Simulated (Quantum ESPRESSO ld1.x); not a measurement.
The run below uses ld1.x (Quantum ESPRESSO 7.5).

```
 &input
    zed=100.0,
    iswitch=1,
    rel=1,
    lsd=1,
    dft='PW',
    config='[Rn] 5f12',
    dx=0.01,
    rmax=200,
    prefix='ld1',
    max_out_wfc=37,
    file_charge='ld1.rho',
 /
```

Command: `OMP_NUM_THREADS=1 ld1.x < ld1.in > ld1.out`

Output (excerpt):

```
     Program LD1 v.7.5 starts

     --------------------------- All-electron run ----------------------------

     scalar relativistic calculation

     atomic number is100.00
     dft =PW   lsd =1 sic =0 latt =0  beta=0.20 tr2=1.0E-14
     Exchange-correlation= PW
                           (   1   4   0   0   0   0   0)
     mesh =1791 r(mesh) = 199.30370 a.u. xmin = -8.00 dx = 0.01000
     1 Ry =  13.60569312 eV, c = 137.03599908

     n l     nl                  e(Ry)          e(Ha)          e(eV)
     1 0     1S 1( 1.00)    -10503.2910     -5251.6455   -142904.5539
     2 0     2S 1( 1.00)     -2030.3696     -1015.1848    -27624.5852
     2 1     2P 1( 3.00)     -1628.2807      -814.1404    -22153.8878
     3 0     3S 1( 1.00)      -526.5634      -263.2817     -7164.2598
     3 1     3P 1( 3.00)      -417.2247      -208.6123     -5676.6308
     4 0     4S 1( 1.00)      -141.0885       -70.5442     -1919.6062
     4 1     4P 1( 3.00)      -105.5538       -52.7769     -1436.1331
     3 2     3D 1( 5.00)      -335.2276      -167.6138     -4561.0036
     5 0     5S 1( 1.00)       -33.2694       -16.6347      -452.6527
     5 1     5P 1( 3.00)       -21.8525       -10.9262      -297.3181
     4 2     4D 1( 5.00)       -74.3410       -37.1705     -1011.4614
     6 0     6S 1( 1.00)        -5.5679        -2.7839       -75.7551
     5 2     5D 1( 5.00)       -11.1599        -5.5799      -151.8381
     4 3     4F 1( 7.00)       -42.7499       -21.3750      -581.6425
     6 1     6P 1( 3.00)        -2.9617        -1.4809       -40.2966
     5 3     5F 1( 7.00)        -1.5035        -0.7518       -20.4564
     1 0     1S 2( 1.00)    -10503.2910     -5251.6455   -142904.5544
     2 0     2S 2( 1.00)     -2030.3683     -1015.1841    -27624.5674
     2 1     2P 2( 3.00)     -1628.2794      -814.1397    -22153.8702
     3 0     3S 2( 1.00)      -526.5432      -263.2716     -7163.9852
     3 1     3P 2( 3.00)      -417.2034      -208.6017     -5676.3413
     4 0     4S 2( 1.00)      -141.0735       -70.5368     -1919.4029
     4 1     4P 2( 3.00)      -105.5400       -52.7700     -1435.9445
     3 2     3D 2( 5.00)      -335.2101      -167.6051     -4560.7664
     5 0     5S 2( 1.00)       -33.2078       -16.6039      -451.8156
     5 1     5P 2( 3.00)       -21.7770       -10.8885      -296.2916
     4 2     4D 2( 5.00)       -74.3257       -37.1629     -1011.2533
     6 0     6S 2( 1.00)        -5.4963        -2.7481       -74.7806
     5 2     5D 2( 5.00)       -11.0752        -5.5376      -150.6854
     4 3     4F 2( 7.00)       -42.7288       -21.3644      -581.3545
     6 1     6P 2( 3.00)        -2.9118        -1.4559       -39.6167
     5 3     5F 2( 5.00)        -1.4250        -0.7125       -19.3877

     final scf error:  8.1E-15 reached in  34 iterations

     Etot =  -69432.307342 Ry,  -34716.153671 Ha, -944674.666513 eV
     Total magnetization:    2.00 Bohr mag.

     Ekin =   85303.279160 Ry,   42651.639580 Ha, 1160610.238637 eV
     Encl = -179092.889670 Ry,  -89546.444835 Ha,-2436682.897365 eV
     Eh   =   25425.414994 Ry,   12712.707497 Ha,  345930.393932 eV
     Exc  =   -1068.111825 Ry,    -534.055913 Ha,  -14532.401717 eV
```

Run on one thread of a shared host, so times are rough (Intel(R) Xeon(R) Processor @ 2.60GHz): 1 s of CPU time, 1.1 s wall, 34 iterations on 1791 mesh points.
